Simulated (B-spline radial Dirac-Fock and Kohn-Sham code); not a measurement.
**Scattering functions of Es⁴⁹⁺**

System: einsteinium as Es⁴⁹⁺, [Kr] 4d10 4f4.

Method: Dirac-Fock densities. Computed with a radial B-spline solver. f₀ is the Fourier transform of the spherical electron density, S the Waller-Hartree incoherent function, and s = sin θ/λ. The electron scattering factor follows from the Mott-Bethe formula f_e = 0.023934 Å⁻¹·(Z − f₀)/s².

| s (Å⁻¹) | f₀ | S | f_e (Å) |
| --- | --- | --- | --- |
| 0 | 50.000 | 0.000 | – |
| 0.05 | 49.955 | 0.034 | 469.534 |
| 0.1 | 49.822 | 0.137 | 117.704 |
| 0.15 | 49.600 | 0.306 | 52.548 |
| 0.2 | 49.292 | 0.540 | 29.743 |
| 0.25 | 48.901 | 0.836 | 19.185 |
| 0.3 | 48.429 | 1.190 | 13.449 |
| 0.35 | 47.879 | 1.600 | 9.988 |
| 0.4 | 47.258 | 2.060 | 7.740 |
| 0.45 | 46.568 | 2.565 | 6.197 |
| 0.5 | 45.815 | 3.111 | 5.092 |
| 0.6 | 44.143 | 4.303 | 3.647 |
| 0.7 | 42.289 | 5.596 | 2.770 |
| 0.8 | 40.302 | 6.949 | 2.195 |
| 0.9 | 38.232 | 8.330 | 1.796 |
| 1 | 36.126 | 9.711 | 1.505 |
| 1.1 | 34.028 | 11.070 | 1.285 |
| 1.2 | 31.976 | 12.395 | 1.114 |
| 1.4 | 28.133 | 14.913 | 0.865 |
| 1.6 | 24.775 | 17.245 | 0.694 |
| 1.8 | 21.976 | 19.408 | 0.569 |
| 2 | 19.725 | 21.422 | 0.474 |
| 2.5 | 15.975 | 25.862 | 0.318 |
| 3 | 13.705 | 29.460 | 0.227 |
| 3.5 | 11.886 | 32.290 | 0.170 |
| 4 | 10.194 | 34.531 | 0.133 |
| 5 | 7.414 | 37.905 | 0.088 |
| 6 | 5.767 | 40.384 | 0.062 |

f₀ starts at the number of electrons, 50, and has fallen to half at s ≈ 1.59 Å⁻¹. The sum of ⟨r²⟩ over the electrons is 2.427 bohr². For an ion f_e diverges as s goes to zero, because of the net charge.
